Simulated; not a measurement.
Consider the ligand exchange at a B–N bond: `O/C=N/BF` + `[OH][InH2]` → `FB[O][InH2]` + `N=CO`.

Isolated molecules relaxed with PBE0-D4/def2-TZVP; ΔE leaves out vibrations. CCSD(T)/CBS adds triple-zeta CCSD(T) − MP2 to the extrapolated MP2 energy (def2 sets, frozen cores). This one scheme is used for every species. DFT in def2-TZVPP. B3LYP here is the variant with VWN-RPA as its local correlation; programs differ in this. Elements past krypton have def2 core potentials. For In outer-core shells are correlated without core-valence functions, which leaves a few kJ/mol of doubt a bond. One conformer a species, not always the lowest.

`O/C=N/BF`:

Z-matrix (Å, degrees):
```
C
N 1 1.241
O 1 1.336 2 124.6
H 1 1.092 2 125.2 3 -179.8
B 2 1.386 1 152.7 3 -174.7
H 3 0.968 1 107.8 2 -0.2
F 5 1.335 2 120.0 1 -98.2
H 5 1.197 2 121.6 1 86.0
```

`[OH][InH2]`:

Cartesian coordinates in Å:
```
O 1.118 0.769 0.335
In -0.389 -0.493 0.013
H 1.053 1.579 -0.176
H -1.558 0.056 -1.115
H -0.223 -1.912 0.943
```

`FB[O][InH2]`:

Cartesian coordinates in Å:
```
F -0.200 -1.007 1.143
B 0.212 -1.356 -0.133
O 0.336 -0.379 -0.998
In -0.165 1.381 -0.040
H 0.414 -2.519 -0.317
H 1.217 2.134 0.608
H -1.813 1.747 -0.264
```

`N=CO`:

Cartesian coordinates in Å:
```
N 0.683 0.032 0.780
C -0.084 0.222 -0.199
O -0.876 -0.741 -0.680
H 1.207 0.870 1.007
H -0.213 1.144 -0.771
H -0.718 -1.526 -0.137
```

CCSD(T)/CBS gives -86.9 kJ/mol.

(1) Another level gave -83.2 kJ/mol. Which?
A. BLYP/def2-TZVPP
B. B3LYP-D4/def2-TZVPP
C. RPA@PBE/def2-TZVPP
D. ωB97X-V/def2-TZVPP

Largest T1 diagnostic among the species: 0.017.

Results:

(1) D. ωB97X-V -83.2, BLYP -66.6, B3LYP-D4 -74.0, RPA@PBE/def2-TZVPP -90.1 kJ/mol.

Leaving LDA and LC-ωPBE aside and taking each functional with its dispersion term where it has one, the values, not all of them listed here, spread over 16.0 kJ/mol, from ωB97M-V to revPBE-D4. From PBE to PBE0 (25 % exact exchange), in def2-TZVPP and without D4, ΔE moves by −6.6 kJ/mol.

CCSD(T)/CBS has its own doubt, a few kJ/mol and more with outer-core shells, so smaller differences from it don't rank the levels.

Wall times of runs on species here (5 to 8 atoms): revPBE-D4/def2-TZVPP single point (4 runs), 0.75 to 3.7 s each; PBE-D4/def2-TZVPP single point (4 runs), 0.9 to 4.6 s each; B3LYP-D4/def2-TZVPP single point (4 runs), 1.1 to 8.5 s each; B97M-V/def2-TZVPP single point (4 runs), 3 to 19 s each; PBE0-D4/def2-TZVP relaxation (4 runs), 7.5 to 68 s each; PBE0-D4/def2-TZVP vibrational analysis (4 runs), 23 s to 3.1 min each. They ran on 2 threads of various AMD EPYC and Arm Neoverse processors. The hosts were shared, so the times are rough. The program was a development build.
